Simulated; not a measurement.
A nudged elastic band was laid between two geometries of BH4NO + H4Si (12 atoms, charge 0, multiplicity 1).

Method: RKS PBE-D4/6-31G*.

```
movable images  : 5
climbing image  : yes
spring          : 5.0 eV/Å²
optimiser       : quadratic models (default)
start path      : through a guess of the saddle point
force threshold : 0.05 eV/Å
iteration limit : 60
end points      : relaxed
```

Initial state:

```xyz
12
Properties=species:S:1:pos:R:3
B 0.075 -0.850 -0.505
H -0.263 -2.012 -0.552
N 1.376 -0.475 -0.891
H 2.068 -1.144 -1.212
H 1.700 0.490 -0.865
O -0.799 0.143 -0.080
H -1.657 -0.240 0.173
Si -0.008 2.785 1.271
H 0.376 4.078 1.937
H 0.828 2.645 0.036
H -1.461 2.852 0.923
H 0.267 1.669 2.228
```

Final state:

```xyz
12
Properties=species:S:1:pos:R:3
B 0.423 0.634 -0.326
H -1.454 -0.709 2.467
N 1.402 0.258 -1.277
H 1.536 -0.690 -1.634
H 2.051 0.930 -1.679
O -0.476 -0.259 0.232
H -0.353 -1.175 -0.094
Si 0.300 2.570 0.290
H 0.584 2.722 1.758
H 1.296 3.438 -0.437
H -1.059 3.165 0.043
H -1.745 -0.943 3.120
```

Question: Which bonds break or form, and what moves?

Answer: Bonds broken: B1–H2, Si8–H12. Bonds formed: B1–Si8, H2–H12. BH4NO + H4Si becomes BH6NOSi + H2.

Question: What energy profile does the band end with?

Answer: The run converged. The highest image is number 3 of 0 to 6, 2.30 eV above the first end and 1.86 eV above the last; the last end lies 0.44 eV above the first. Neighbouring images differ by up to 2.0 eV, so the band resolves the path poorly. A vibrational analysis at the climbing image gives one clearly imaginary mode, 863i cm⁻¹: a first-order saddle point. The orbitals stay closed-shell, which can raise the energy where a bond breaks towards radicals; this wasn't checked here.

| image | path coordinate (Å) | energy (eV) | B1–H2 (Å) | Si8–H12 (Å) | B1–Si8 (Å) |
| --- | --- | --- | --- | --- | --- |
| 0 | 0.00 | 0.00 | 1.21 | 1.50 | 4.05 |
| 1 | 1.70 | 0.02 | 1.21 | 1.50 | 3.68 |
| 2 | 3.40 | 0.33 | 1.21 | 1.50 | 3.07 |
| 3 | 5.10 | 2.30 | 1.36 | 1.97 | 2.15 |
| 4 | 7.12 | 0.55 | 2.75 | 3.19 | 2.04 |
| 5 | 9.14 | 0.45 | 3.06 | 4.29 | 2.04 |
| 6 | 11.16 | 0.44 | 3.62 | 4.95 | 2.04 |

Question: What is the geometry of the highest image?

Answer: 
```xyz
12
Properties=species:S:1:pos:R:3
B 0.006 0.236 0.169
H 0.055 -0.532 1.293
N 1.382 0.022 -0.357
H 1.637 -0.948 -0.560
H 1.589 0.583 -1.186
O -1.265 0.085 -0.474
H -1.276 -0.764 -0.957
Si 0.073 2.308 0.747
H 1.063 2.671 1.816
H 0.555 2.874 -0.559
H -1.249 2.932 1.086
H -0.065 0.474 1.444
```

Run time: 5.5 min on 1 thread of Arm Neoverse V1 (shared host), peak memory 0.13 GiB.
